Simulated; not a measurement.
Values are calculated unless marked as measured or tabulated.
Mo3+, configuration [Kr] 4d1 4f2 (not the ground configuration).

Level of theory: Dirac Kohn-Sham, exchange-only PBE, spin-unpolarised, spherical densities, finite nucleus; open shells fill j = l - 1/2 first; Fermi nuclear charge, rms radius 4.4091 fm (a radial shooting solver on a logarithmic mesh with Libxc functionals).

Energy parts (eV):
total: -110028.941
kinetic: 114147.768
electron-nucleus: -264200.153
Hartree: 43291.279
exchange: -3267.835

Orbitals (lengths in bohr, moments of r in powers of bohr; <r^-3> diverges for s and p1/2):
| orbital | occ. | eigenvalue (eV) | <r^-3> | <r^2> | small-component weight |
|---|---|---|---|---|---|
| 1s1/2 | 2 | -19859.99 | - | 0.001669 | 2.35e-02 |
| 2s1/2 | 2 | -2844.631 | - | 0.02779 | 4.81e-03 |
| 2p1/2 | 2 | -2620.772 | - | 0.02098 | 4.82e-03 |
| 2p3/2 | 4 | -2514.195 | 2397 | 0.02235 | 4.66e-03 |
| 3s1/2 | 2 | -521.7622 | - | 0.2105 | 1.28e-03 |
| 3p1/2 | 2 | -436.6236 | - | 0.2085 | 1.23e-03 |
| 3p3/2 | 4 | -419.0428 | 400.7 | 0.2188 | 1.19e-03 |
| 3d3/2 | 4 | -268.6163 | 58.54 | 0.2047 | 1.07e-03 |
| 3d5/2 | 6 | -265.2812 | 55.81 | 0.2080 | 1.06e-03 |
| 4s1/2 | 2 | -106.8940 | - | 1.319 | 3.05e-04 |
| 4p1/2 | 2 | -81.9019 | - | 1.549 | 2.63e-04 |
| 4p3/2 | 4 | -79.1639 | 62.68 | 1.617 | 2.54e-04 |
| 4d3/2 | 1 | -41.4039 | 6.072 | 2.600 | 1.65e-04 |
| 4d5/2 | 0 | -41.0647 | 5.784 | 2.634 | 1.63e-04 |
| 5s1/2 | 0 | -31.1722 | - | 7.251 | 7.31e-05 |
| 5p1/2 | 0 | -24.7274 | - | 9.309 | 5.92e-05 |
| 5p3/2 | 0 | -24.2417 | 11.18 | 9.636 | 5.76e-05 |
| 5d3/2 | 0 | -15.2844 | 1.093 | 17.28 | 3.76e-05 |
| 5d5/2 | 0 | -15.2231 | 1.048 | 17.42 | 3.74e-05 |
| 4f5/2 | 2 | -13.1609 | 0.1278 | 12.53 | 3.22e-05 |
| 4f7/2 | 0 | -13.1572 | 0.1273 | 12.54 | 3.21e-05 |
| 5f5/2 | 0 | -7.6002 | 0.06345 | 50.30 | 1.69e-05 |
| 5f7/2 | 0 | -7.5982 | 0.06318 | 50.33 | 1.68e-05 |

The highest occupied level is 4f5/2 at -13.161 eV. The configuration is held as typed, so some empty levels lie below it. Summed over all electrons, <r^2> = 43.83 bohr^2, which gives a Langevin (diamagnetic) susceptibility term of -34.7 x 10^-6 cm^3/mol.

Cost: the run behind this needed 0.15 s of wall time on one thread (processor not recorded).
